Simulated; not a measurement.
AsH2(OEt) (C₂H₇AsO), relaxed as a singlet with RKS r2SCAN-D4/def2-SVP, starting from the GFN2-xTB geometry. Force threshold 0.02 eV/Å.

Start:

```csv
atom,x (Å),y (Å),z (Å)
As1,-0.1209,-2.3948,-0.0917
H2,-0.0650,-2.7697,-1.5358
H3,1.3807,-2.5930,0.0041
O4,-0.0889,-0.6401,-0.5270
C5,-0.0505,0.2997,0.5272
C6,-0.2480,1.6873,-0.0616
H7,-0.8383,0.0916,1.2670
H8,0.9188,0.2494,1.0456
H9,-0.1891,2.4367,0.7230
H10,0.5204,1.8842,-0.8049
H11,-1.2192,1.7487,-0.5457
```

```
step  energy (eV)  largest force component (eV/Å)  SCF passes
   1  -65062.8594                           0.617          28
   2  -65062.8931                           0.305          31
   3  -65062.8994                           0.069          31
   4  -65062.8999                           0.031          32
   5  -65062.9002                           0.026          32
   6  -65062.9003                           0.017          31
   7  -65062.9004                           0.006          31
```

Force components are those of the run's own axes.

End:

Cartesian coordinates in Å:
```
As -0.103 -2.372 -0.080
H -0.127 -2.846 -1.529
H 1.419 -2.597 -0.007
O -0.077 -0.621 -0.559
C -0.051 0.302 0.518
C -0.246 1.690 -0.054
H -0.845 0.076 1.261
H 0.918 0.246 1.059
H -0.217 2.448 0.744
H 0.546 1.917 -0.784
H -1.216 1.757 -0.570
```

By distances, no bond broke or formed. The bond that changes most is As1–H2, from 1.49 to 1.52 Å (atoms count from 1).

The force fell under the threshold at step 6, but the optimiser went on. No frequencies were taken in this run, so the end may be a saddle point.

Run time 16 s (4 threads of Arm Neoverse V1 on a shared host).
